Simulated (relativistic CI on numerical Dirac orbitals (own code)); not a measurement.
## Charge states of protactinium

These numbers are calculated, not measured: Dirac-Coulomb-Breit CI, orbitals from a KLI potential per configuration, QED by a radiative potential, valence Slater integrals scaled by 0.9 (own radial code, finite nucleus).

Each species is treated in one configuration, given outside its closed core. Radial values are for the open shell of highest l, unscaled and averaged over j; ζ includes the Breit term. Labels give the leading LS character, summed over repeated terms.

| Ion | Configuration | Its lowest level | LS weight (%) | ζ (cm⁻¹) | ⟨r⟩ (bohr) | ⟨r²⟩ (bohr²) | Next level | E (cm⁻¹) |
| --- | --- | --- | --- | --- | --- | --- | --- | --- |
| Pa²⁴⁺ | 4d¹⁰4f¹⁴5s²5p⁵ | ²P°3/2 | 100 | 327500 | 0.7005 | 0.5485 | ²P°1/2 | 491540 |
| Pa²⁵⁺ | 4d¹⁰4f¹⁴5s²5p⁴ | ³P2 | 69 | 333900 | 0.6952 | 0.5403 | ¹S0 | 41935 |
| Pa²⁶⁺ | 4d¹⁰4f¹⁴5s²5p³ | ? | ? | ? | ? | ? | ? | ? |
| Pa²⁷⁺ | 4d¹⁰4f¹⁴5s²5p² | ³P0 | 70 | 346700 | 0.685 | 0.5245 | ³P1 | 493320 |
| Pa²⁸⁺ | 4d¹⁰4f¹⁴5s²5p | ²P°1/2 | 100 | 353200 | 0.6799 | 0.5168 | ²P°3/2 | 529980 |
| Pa²⁹⁺ | 4d¹⁰4f¹⁴5s² | ¹S0 | 100 |  |  |  |  |  |
| Pa³⁰⁺ | 4d¹⁰4f¹⁴5s | ²S1/2 | 100 |  | 0.622 | 0.431 |  |  |
| Pa³¹⁺ | 4d¹⁰4f¹⁴ | ¹S0 | 100 |  |  |  |  |  |
| Pa³²⁺ | 4d¹⁰4f¹³ | ²F°7/2 | 100 | 24500 | 0.3416 | 0.1346 | ²F°5/2 | 85960 |
| Pa³³⁺ | 4d¹⁰4f¹² | ³H6 | 96 | 25120 | 0.3379 | 0.1314 | ³F4 | 12432 |
| Pa³⁴⁺ | 4d¹⁰4f¹¹ | ⁴I°15/2 | 84 | 25760 | 0.3342 | 0.1284 | J = 9/2 (mixed) | 33266 |
| Pa³⁵⁺ | 4d¹⁰4f¹⁰ | ⁵I8 | 61 | 26410 | 0.3307 | 0.1255 | J = 5 (mixed) | 44268 |
| Pa³⁶⁺ | 4d¹⁰4f⁹ | J = 15/2 (mixed) | 43 | 27070 | 0.3273 | 0.1227 | J = 9/2 (mixed) | 28704 |
| Pa³⁷⁺ | 4d¹⁰4f⁸ | J = 6 (mixed) | 34 | 27750 | 0.3239 | 0.1201 | J = 4 (mixed) | 13338 |
| Pa³⁸⁺ | 4d¹⁰4f⁷ | J = 7/2 (mixed) | 27 | 28430 | 0.3207 | 0.1175 | J = 7/2 (mixed) | 59704 |
| Pa³⁹⁺ | 4d¹⁰4f⁶ | J = 0 (mixed) | 42 | 29130 | 0.3175 | 0.115 | ⁵D1 | 70422 |
| Pa⁴⁰⁺ | 4d¹⁰4f⁵ | J = 5/2 (mixed) | 36 | 29840 | 0.3144 | 0.1127 | J = 7/2 (mixed) | 73543 |
| Pa⁴¹⁺ | 4d¹⁰4f⁴ | J = 4 (mixed) | 49 | 30570 | 0.3114 | 0.1104 | J = 2 (mixed) | 44421 |
| Pa⁴²⁺ | 4d¹⁰4f³ | ⁴I°9/2 | 64 | 31300 | 0.3085 | 0.1082 | J = 3/2 (mixed) | 55998 |
| Pa⁴³⁺ | 4d¹⁰4f² | ³H4 | 81 | 32050 | 0.3056 | 0.1061 | ³F2 | 33681 |
| Pa⁴⁴⁺ | 4d¹⁰4f | ²F°5/2 | 100 | 32810 | 0.3028 | 0.104 | ²F°7/2 | 115240 |
| Pa⁴⁵⁺ | 4d¹⁰ | ¹S0 | 100 |  |  |  |  |  |
| Pa⁴⁶⁺ | 4d⁹ | ²D5/2 | 100 | 165900 | 0.322 | 0.1187 | ²D3/2 | 415470 |
| Pa⁴⁷⁺ | 4d⁸ | ³F4 | 85 | 168200 | 0.3201 | 0.1173 | J = 2 (mixed) | 34844 |

Problem. Fill in the row of Pa²⁶⁺.

Solution. Its lowest level J = 3/2 (mixed); LS weight (%) 47; ζ (cm⁻¹) 340300; ⟨r⟩ (bohr) 0.6901; ⟨r²⟩ (bohr²) 0.5323; Next level ⁴S°3/2; E (cm⁻¹) 479040.

Timing: 24 timed runs behind this took 0.06 to 0.15 s of wall time each (median 0.09 s), on one thread (processor not recorded).
